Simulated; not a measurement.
The neodymium ion Nd41+, configuration [Ar] 3d1. All-electron calculation, scalar-relativistic Kohn-Sham, LDA (Slater exchange, Perdew-Wang correlation), spin-unpolarised, spherical densities, point nucleus. Program: a radial shooting solver on a logarithmic mesh with Libxc functionals.

Radial electron density D(r) = 4 pi r^2 rho(r):

r (bohr),D(r) (e/bohr)
0.002442,13.25
0.002731,15.65
0.003079,18.63
0.003472,22.04
0.003914,25.93
0.004413,30.30
0.004976,35.13
0.005566,40.03
0.006275,45.62
0.007075,51.44
0.007978,57.31
0.008995,63.02
0.01014,68.30
0.01143,72.85
0.01279,76.16
0.01442,78.49
0.01626,79.38
0.01833,78.85
0.02067,77.09
0.0233,74.57
0.02607,72.16
0.02939,70.31
0.03314,70.10
0.03736,72.16
0.04212,76.70
0.0475,83.20
0.05312,89.89
0.0599,95.93
0.06753,98.69
0.07614,96.46
0.08585,88.67
0.0968,76.42
0.1083,63.33
0.1221,50.87
0.1376,43.03
0.1552,41.06
0.175,43.58
0.1973,47.17
0.2224,47.99
0.2488,44.25
0.2805,35.69
0.3163,24.83
0.3566,14.69
0.4021,7.283
0.4533,2.973
0.5071,1.062
0.5717,0.2806
0.6446,0.05697
0.7268,0.008629
0.8195,0.0009417

D(r) has 3 maxima, at r = 0.0165, 0.0681, 0.215 bohr, and minima at 0.0316, 0.153 bohr, inside which lie 1.95, 10.60 electrons.

The calculation behind this took 0.05 s on one thread (processor not recorded).
